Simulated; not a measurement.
The gradient vanishes at this geometry of H6Si4 (point group C2v).

```xyz
10

Si    -0.1523    -2.3402    -0.1539
Si     1.5267    -0.6138     0.2395
Si     0.0815     1.2515     0.0823
Si    -1.5911    -0.3751    -0.3045
H      2.6214    -0.6681    -0.7941
H      2.1980    -0.7964     1.5758
H     -0.0749     2.0643     1.3349
H      0.3520     2.1935    -1.0551
H     -2.6924    -0.4220     0.7225
H     -2.2690    -0.2937    -1.6474
```
Charge 0, spin multiplicity 1.

Question: Minimum or saddle, according to PBE/def2-TZVP, restricted as run?

Answer: Saddle of order 2, 256i, 116i cm⁻¹. Modes (cm⁻¹): 256i, 116i, 218, 236, 277, 339, 367, 405, 414, 435, 537, 605, 652, 656, 686, 829, 844, 870, 2088, 2093, 2104, 2106, 2118, 2138. The lowest imaginary mode moves mainly H9, H6, H5, H10. Stepping along it and relaxing lowers the energy by 4.98 kcal/mol: the bonds are kept (that point against this one: Si–Si 2.35/2.37 against 2.36/2.44 Å; sorted bond angles differing by up to 28°; H–Si–Si–Si torsions 86/98/112° against 116/118°), and the point group is then C2 (first-order saddle, 217i cm⁻¹). Further pushes lead 4.21 kcal/mol lower still, to a minimum (formed Si–H (bonds: 7 H–Si, 4 Si–Si); C1). Another start of this set ends 9.63 kcal/mol lower than the final point ([SiH]1=[SiH][SiH2][SiH2]1; C2v).
